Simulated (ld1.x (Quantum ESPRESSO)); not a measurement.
Scattering properties, ultrasoft potential for uranium

U, ultrasoft, made with ld1.x (Quantum ESPRESSO) 7.5 (PBE, scalar-relativistic). Core [Xe] 4f14 5d10, reference 5f3 6s2 6p6 6d1 7s2 7p0. Waves: 6s (bound): rcut 1.85, rcutus 2.20 bohr; 7s (bound): rcut 1.85, rcutus 2.20 bohr; 6p (bound): rcut 2.35, rcutus 2.75 bohr; 7p (bound, empty): rcut 2.35, rcutus 2.75 bohr; 6d (bound): rcut 2.35, rcutus 2.85 bohr; 6d channel at 1.3 Ry: rcut 2.35, rcutus 2.85 bohr; 5f (bound): rcut 1.30, rcutus 1.55 bohr; 5f channel at 0.35 Ry: rcut 1.30, rcutus 1.55 bohr. Local part: all-electron potential smoothed inside 1.75 bohr (lloc = -1). Core correction: Bessel-smoothed model core inside 1.05 bohr. Augmentation charge: built from norm-conserving waves at rcut, not smoothed further.

The phase is arctan(r·u′/u) with u = r·R(r), unwrapped; energies in Ry, scanned from -6 to 5 Ry. A pole is an energy at which the radial function vanishes at the test radius. The pseudo phase is shifted by a multiple of π to meet the all-electron one at the reference energy, and phase errors are pseudo minus all-electron; the curves can meet again beyond the range given. Levels narrower than the energy grid can be missing from the lists of poles.

Q: For each channel, where are the poles, and over which energies does the pseudopotential scatter like the atom?

A:

| channel | radius (bohr) | reference energy (Ry) | poles, all-electron | poles, pseudo | unbroken range about the reference energy with phases within 0.05 rad | phase error 1 Ry above the reference energy (rad) |
| --- | --- | --- | --- | --- | --- | --- |
| s | 3.11 | -0.31 | -3.47, 2.22 | -3.56, -3.39, 2.78 | not even at the reference energy | +0.329 |
| p | 3.11 | -0.08 | -1.50, 3.92 | -4.80, -1.60, -1.06 | not even at the reference energy | +0.673 |
| d | 3.11 | -0.17 | 0.78 | 0.71 | not even at the reference energy | -0.015 |
| f | 3.11 | -0.25 | -0.14, 3.71 | -0.23, 3.65 | not even at the reference energy | -0.031 |

An occupied level of the Bessel-basis test differs from the generator's by 1.04 Ry, so cutoffs and ghosts were not judged. Its overlap operator is not positive definite in a basis up to 400 Ry (lowest eigenvalue p -0.15, d -0.83), so the file is unfit for use: the generalised eigenproblem breaks down once the basis is large enough, and its test numbers describe a broken file. The potential misses its own reference levels by up to 1.1 eV, so it is not fit for use.

Phases in the s channel:

```csv
E (Ry),all-electron,pseudo
-6.00,1.425,4.565
-5.48,1.416,4.555
-4.96,1.404,4.542
-4.44,1.386,4.520
-3.92,1.345,4.453
-3.40,-1.659,-1.546
-2.88,-1.762,-1.740
-2.36,-1.803,-1.781
-1.84,-1.853,-1.824
-1.32,-1.933,-1.885
-0.80,-2.103,-1.992
-0.28,-2.647,-2.244
0.24,-3.933,-3.092
0.76,-4.424,-4.142
1.28,-4.585,-4.466
1.80,-4.667,-4.595
2.32,-4.721,-4.667
2.84,-4.765,-4.718
3.36,-4.809,-4.761
3.88,-4.860,-4.806
4.40,-4.936,-4.863
4.92,-5.087,-4.957
```

Time and hardware: the calculation behind this took 3.9 s (wall time) on one thread (processor not recorded).
